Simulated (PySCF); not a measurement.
Ground-state electric properties of a mixed set of molecules.

All values: PBE0/pcSseg-1 (PySCF) at PBE0-D3(BJ)/def2-SVP geometries, gas phase, one conformer each.

Question: Rank by HOMO energy, highest first.
A. `C=C(C)P(C)C1CC1`
B. `CC(C)P1CC=CC1`
C. `[BH3-][N+]#CCC(F)(F)F`
D. `CCC[SiH2]C`
E. `CC(C)(C)[SiH2]C(F)=C(F)F`

Answer: A (-6.30 eV), B (-6.50 eV), E (-7.29 eV), C (-7.97 eV), D (-8.30 eV).

Question: Rank by dipole moment, highest first.
A. `[CH3:1][CH2:2][CH2:3][SiH2:4][CH3:5]` with C1–C2–C3–Si4 179°, C2–C3–Si4–C5 -61°
B. `[CH3:1][C:2]([CH3:3])([CH3:4])[SiH2:5][C:6]([F:7])=[C:8]([F:9])[F:10]` with C2–Si5–C6–F7 -69°
C. `[CH2:1]=[C:2]([CH3:3])[P:4]([CH3:5])[CH:6]1[CH2:7][CH2:8]1` with C1–C2–P4–C5 -19°, C2–P4–C6–C7 -96°
D. `[BH3-][N+]#CCC(F)(F)F`

Answer: D (6.13 D), B (1.75 D), C (1.19 D), A (0.77 D).

Question: Rank by HOMO–LUMO gap, lowest first.
A. `CC(C)(C)[SiH2]C(F)=C(F)F`
B. `CC(C)P1CC=CC1`
C. `NC[SiH2]C([SiH3])[SiH3]`
D. `CCC[SiH2]C`
E. `C=C(C)P(C)C1CC1`

Answer: E (6.42 eV), C (6.62 eV), B (6.89 eV), A (7.17 eV), D (9.53 eV).

All values together:

```json
{"SMILES": "CCC[SiH2]C", "formula": "C4H12Si", "μ (D)": "0.77", "HOMO (eV)": "-8.30", "LUMO (eV)": "1.23", "lowest IAO charge (e)": "-0.712 (C)", "highest IAO charge (e)": "+0.767 (Si)", "lowest Hirshfeld charge (e)": "-0.211 (C)", "highest Hirshfeld charge (e)": "+0.340 (Si)"}
{"SMILES": "CC(C)P1CC=CC1", "formula": "C7H13P", "μ (D)": "1.25", "HOMO (eV)": "-6.50", "LUMO (eV)": "0.39", "lowest IAO charge (e)": "-0.440 (C)", "highest IAO charge (e)": "+0.445 (P)", "lowest Hirshfeld charge (e)": "-0.119 (C)", "highest Hirshfeld charge (e)": "+0.142 (P)"}
{"SMILES": "N[SiH2]B(O)O", "formula": "BH6NO2Si", "μ (D)": "1.14", "HOMO (eV)": "-7.19", "LUMO (eV)": "-0.24", "lowest IAO charge (e)": "-0.827 (N)", "highest IAO charge (e)": "+0.679 (Si)", "lowest Hirshfeld charge (e)": "-0.324 (N)", "highest Hirshfeld charge (e)": "+0.282 (Si)"}
{"SMILES": "[BH3-][N+]#CCC(F)(F)F", "formula": "C3H5BF3N", "μ (D)": "6.13", "HOMO (eV)": "-7.97", "LUMO (eV)": "-1.20", "lowest IAO charge (e)": "-0.405 (B)", "highest IAO charge (e)": "+0.829 (C)", "lowest Hirshfeld charge (e)": "-0.090 (B)", "highest Hirshfeld charge (e)": "+0.272 (C)"}
{"SMILES": "NC[SiH2]C([SiH3])[SiH3]", "formula": "C2H13NSi3", "μ (D)": "1.11", "HOMO (eV)": "-6.52", "LUMO (eV)": "0.10", "lowest IAO charge (e)": "-0.938 (C)", "highest IAO charge (e)": "+0.723 (Si)", "lowest Hirshfeld charge (e)": "-0.280 (C)", "highest Hirshfeld charge (e)": "+0.317 (Si)"}
{"SMILES": "CC(C)(C)[SiH2]C(F)=C(F)F", "formula": "C6H11F3Si", "μ (D)": "1.75", "HOMO (eV)": "-7.29", "LUMO (eV)": "-0.12", "lowest IAO charge (e)": "-0.407 (C)", "highest IAO charge (e)": "+0.728 (Si)", "lowest Hirshfeld charge (e)": "-0.118 (C)", "highest Hirshfeld charge (e)": "+0.317 (Si)"}
{"SMILES": "C=C(C)P(C)C1CC1", "formula": "C7H13P", "μ (D)": "1.19", "HOMO (eV)": "-6.30", "LUMO (eV)": "0.12", "lowest IAO charge (e)": "-0.606 (C)", "highest IAO charge (e)": "+0.513 (P)", "lowest Hirshfeld charge (e)": "-0.164 (C)", "highest Hirshfeld charge (e)": "+0.154 (P)"}
```

Conformers: `[CH3:1][CH2:2][CH2:3][SiH2:4][CH3:5]` with C1–C2–C3–Si4 179°, C2–C3–Si4–C5 -61°; `[CH3:1][CH:2]([CH3:3])[P:4]1[CH2:5][CH:6]=[CH:7][CH2:8]1` with C1–C2–P4–C5 -73°, C2–P4–C5–C6 -86°, P4–C5–C6–C7 -11°, C6–C7–C8–P4 11°, C2–P4–C8–C7 86°; `[NH2:1][SiH2:2][B:3]([OH:4])[OH:5]` with H–N1–Si2–B3 -53° and 173°, N1–Si2–B3–O4 99°, Si2–B3–O4–H -178°, Si2–B3–O5–H -1°; `[NH2:1][CH2:2][SiH2:3][CH:4]([SiH3:5])[SiH3:6]` with H–N1–C2–Si3 -48° and 73°, N1–C2–Si3–C4 -57°, C2–Si3–C4–Si5 -68°; `[CH3:1][C:2]([CH3:3])([CH3:4])[SiH2:5][C:6]([F:7])=[C:8]([F:9])[F:10]` with C2–Si5–C6–F7 -69°; `[CH2:1]=[C:2]([CH3:3])[P:4]([CH3:5])[CH:6]1[CH2:7][CH2:8]1` with C1–C2–P4–C5 -19°, C2–P4–C6–C7 -96°.

Time and hardware: 7 timed runs behind this (PBE0/pcSseg-1 NMR shielding; inputs of 11 to 21 atoms) took 14 to 71 s of wall time each (median 36 s), on one thread of various Arm Neoverse processors (where recorded). Some hosts were shared, so the times are rough.
